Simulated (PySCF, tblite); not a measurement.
Isomers of C4H11NO2Si2, one GFN2-xTB conformer each. Single-point energies are computed at PBE0/pcSseg-1 (PySCF, gas phase, no added dispersion term), electronic only.

| SMILES | GFN2-xTB relative energy (kJ/mol) |
| --- | --- |
| CCOCO[Si@@H]([SiH3])C#N | 207.1 |
| C=CO[SiH2]CC(=O)N[SiH3] | 0.0 |
| C=C[Si@@H](OC)[SiH2]C(N)=O | 240.3 |
| C=NC[SiH2][Si@@H](O)C(C)=O | 240.9 |

Conformers: `[CH3:1][CH2:2][O:3][CH2:4][O:5][Si@@H:6]([SiH3:7])[C:8]#[N:9]` with C1–C2–O3–C4 -83°, C2–O3–C4–O5 -80°, O3–C4–O5–Si6 -25°, C4–O5–Si6–Si7 -20°; `[CH2:1]=[CH:2][O:3][SiH2:4][CH2:5][C:6](=[O:7])[NH:8][SiH3:9]` with C1–C2–O3–Si4 1°, C2–O3–Si4–C5 -179°, O3–Si4–C5–C6 180°, Si4–C5–C6–O7 1°, C5–C6–N8–Si9 180°; `[CH2:1]=[CH:2][Si@@H:3]([O:4][CH3:5])[SiH2:6][C:7]([NH2:8])=[O:9]` with C1–C2–Si3–O4 -21°, C2–Si3–O4–C5 -62°, C2–Si3–Si6–C7 53°, Si3–Si6–C7–N8 -169°, Si6–C7–N8–H 0° and -179°; `[CH2:1]=[N:2][CH2:3][SiH2:4][Si@@H:5]([OH:6])[C:7]([CH3:8])=[O:9]` with C1–N2–C3–Si4 -109°, N2–C3–Si4–Si5 -55°, C3–Si4–Si5–O6 -130°, Si4–Si5–O6–H 131°, Si4–Si5–C7–C8 70°.

Problem. What does PBE0/pcSseg-1 give for the same structures?

Solution. 
```csv
SMILES,PBE0/pcSseg-1 E (Eh),PBE0/pcSseg-1 (kJ/mol),GFN2-xTB (kJ/mol),point group
C=CO[SiH2]CC(=O)N[SiH3],-942.55455,0.0,0.0,near Cs
C=C[Si@@H](OC)[SiH2]C(N)=O,-942.52490,77.9,240.3,C1
CCOCO[Si@@H]([SiH3])C#N,-942.51523,103.2,207.1,C1
C=NC[SiH2][Si@@H](O)C(C)=O,-942.51349,107.8,240.9,C1
```

Both levels put the same isomer lowest; measured from each level's own lowest isomer, the values differ by up to 162.4 kJ/mol (C=C[Si@@H](OC)[SiH2]C(N)=O: 240.3 against 77.9). As drawn, the lowest has an N–H bond, a C(=O)–N unit and a C=C bond outside aromatic rings, which the highest lacks; the highest has a C=N bond, an O–H bond and an Si–Si bond, which the lowest lacks. Neighbours about 10 kJ/mol apart or less (CCOCO[Si@@H]([SiH3])C#N and C=NC[SiH2][Si@@H](O)C(C)=O) can change places with a better method, another conformer or zero-point energy.

Problem. Which frontier levels, dipoles and rotational constants go with these structures?

Solution. 
```csv
SMILES,"HOMO (eV, PBE0/pcSseg-1)",LUMO (eV),dipole (D),"A, B, C (MHz)"
C=CO[SiH2]CC(=O)N[SiH3],-6.85,0.08,3.05,"5542, 404.7, 381.5"
C=C[Si@@H](OC)[SiH2]C(N)=O,-6.86,-0.75,2.26,"1951, 645.5, 545.0"
CCOCO[Si@@H]([SiH3])C#N,-8.33,-1.06,3.29,"1290, 876.4, 732.1"
C=NC[SiH2][Si@@H](O)C(C)=O,-6.74,-1.12,3.35,"1504, 817.3, 599.5"
```

Problem. What happens when harmonic zero-point energies from GFN2-xTB frequencies are added?

Solution. 
| SMILES | ZPE (kJ/mol) | electronic (kJ/mol) | with ZPE (kJ/mol) |
| --- | --- | --- | --- |
| C=CO[SiH2]CC(=O)N[SiH3] | 367.2 | 0.0 | 0.0 |
| C=C[Si@@H](OC)[SiH2]C(N)=O | 372.3 | 77.9 | 82.9 |
| CCOCO[Si@@H]([SiH3])C#N | 373.9 | 103.2 | 109.9 |
| C=NC[SiH2][Si@@H](O)C(C)=O | 370.8 | 107.8 | 111.4 |

The zero-point energies span 6.7 kJ/mol. The order is unchanged.

Wall time of the runs with 20 atoms in the input: PBE0/pcSseg-1 NMR shielding in PySCF (4 runs), 56 s to 3.1 min each. They ran on one thread of various AMD EPYC and Arm Neoverse processors. The hosts were shared, so the times are rough.
